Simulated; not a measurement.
Species: Ca3+. Configuration: [Ne] 3s2 3p5. Calculated with a radial shooting solver on a logarithmic mesh with Libxc functionals: Dirac Kohn-Sham, BLYP, spin-unpolarised, spherical densities, point nucleus; open shells are shared between the two j in proportion to 2j + 1; speed of light set to 274.072 atomic units (2 times the physical value, a model run).

Normalised radial functions P(r) = r R(r) (large component), r in bohr:

```
   r/bohr * 2s1/2 (the largest magnitude, 1.73, reaches the edge; | marks zero)
 0.003556                             |  *
 0.004009                             |  *
 0.004485                             |  *
 0.005056                             |   *
 0.005701                             |   *
 0.006377                             |   *
  0.00719                             |    *
 0.008106                             |    *
 0.009067                             |     *
  0.01022                             |      *
  0.01153                             |      *
  0.01289                             |       *
  0.01454                             |       *
  0.01639                             |        *
  0.01833                             |         *
  0.02067                             |          *
   0.0233                             |          *
  0.02607                             |           *
  0.02939                             |           *
  0.03314                             |            *
  0.03706                             |            *
  0.04179                             |            *
  0.04712                             |            *
   0.0527                             |           *
  0.05942                             |          *
    0.067                             |         *
  0.07494                             |       *
  0.08449                             |     *
  0.09526                             |  *
   0.1066                             *
   0.1201                         *   |
   0.1355                     *       |
   0.1515                 *           |
   0.1708             *               |
   0.1926         *                   |
   0.2154      *                      |
   0.2429    *                        |
   0.2739  *                          |
   0.3063  *                          |
   0.3454   *                         |
   0.3894     *                       |
   0.4356       *                     |
   0.4911          *                  |
   0.5537              *              |
   0.6193                 *           |
   0.6983                     *       |
   0.7873                       *     |
   0.8806                         *   |
   0.9929                           * |
    1.119                            *|
    1.252                            *|
    1.412                             *
    1.592                             *
     1.78                             *
    2.007                             *
    2.263                             *
    2.532                             *
    2.854                             *
    3.218                             *
      3.6                             *
    4.059                             *
```

2s1/2: eigenvalue -447.13 eV, 1 radial node at r = 0.105 bohr, <r> = 0.366 bohr, 90 % of the charge inside 0.570 bohr.

Cost: the run behind this took 0.07 s of wall time on one thread (processor not recorded).
